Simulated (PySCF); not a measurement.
# Polarisability and C₆ of Ac⁷³⁺ (actinium, charge +73)

[Ne] 3s2 3p4, high-spin 3P determinant. All numbers are calculated (PySCF 2.14, the spin-free X2C one-electron Hamiltonian (Gaussian nucleus), in an uncontracted even-tempered set (17 s from 23 bohr⁻², ratio 2.5; 13 p from 30 bohr⁻², ratio 2.5; 4 d from 120 bohr⁻², ratio 2.7; 4 f from 180 bohr⁻², ratio 2.7)). Coupled (time-dependent) response in atomic units; α is the mean over directions.

```csv
method,mean α (bohr³),"α xx, yy, zz",C₆ (like pair),S(−4)
UHF,0.0006532,"0.0007647, 0.0004302, 0.0007647",1.581e-05,3.869e-07
PBE0,0.0006520,"0.0007618, 0.0004324, 0.0007618",1.577e-05,3.863e-07
```

S(−4) is the Cauchy moment in α(ω) = α(0) + S(−4) ω² + …

Spin-orbit coupling is absent.

α(iu) at UHF:

```
u (hartree)  α(iu) (bohr³)
          0      0.0006532
       5.00      0.0006437
       10.0      0.0006171
       20.0      0.0005329
       30.0      0.0004399
       40.0      0.0003594
       50.0      0.0002960
       75.0      0.0001961
        100      0.0001440
        150      9.470e-05
        250      5.832e-05
```

A single London oscillator, α(iu) = α/(1 + u²/ω²), gives C₆ = (3/4) ω α². Matching the computed C₆ needs ω = 4 × 1.581e-05 / (3 × 0.0006532²) = 49.4 hartree.

For an ion, C₆ is the dispersion term alone; charge-induced terms of lower order in 1/R come first.

The components differ because the open shell of this determinant is not spherical; for a pure term their mean is the scalar polarisability.

Spin-orbit coupling is strong in this species (close to jj coupling), so the high-spin LS determinant is a model state, not a physical level.
